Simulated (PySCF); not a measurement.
**Correlation energy of Bk⁸⁶⁺ (berkelium, charge +86)**

[Ne] 3s1, 2S determinant. Computed with PySCF 2.14 in an uncontracted even-tempered set (16 s from 33 bohr⁻², ratio 2.5; 13 p from 43 bohr⁻², ratio 2.5; 4 d from 150 bohr⁻², ratio 2.7; 4 f from 230 bohr⁻², ratio 2.7), with scalar relativity by spin-free X2C-1e. Frozen: 1s2; 9 electrons correlated; the 18 highest virtual orbitals of each spin left out.

```
  level  correlation energy (mhartree)
   CCSD                        -395.94
    (T)                          -0.04
CCSD(T)                        -395.98
```

Diagnostics: T1 = 2.1e-05, D1 = 0.0001, largest double amplitude 0.001.

Is a single reference adequate?

Yes, within this model without spin-orbit coupling: T1 lies below 0.03 and no double amplitude reaches 0.07.

At this charge the one-electron X2C treatment keeps the bare 1/r₁₂, with no two-electron picture change or Breit term. The effect here is smaller than on the frozen 1s shell; and a scalar Hamiltonian misses the large spin-orbit splitting of the p shells, which matters for ns² → np² pairs.
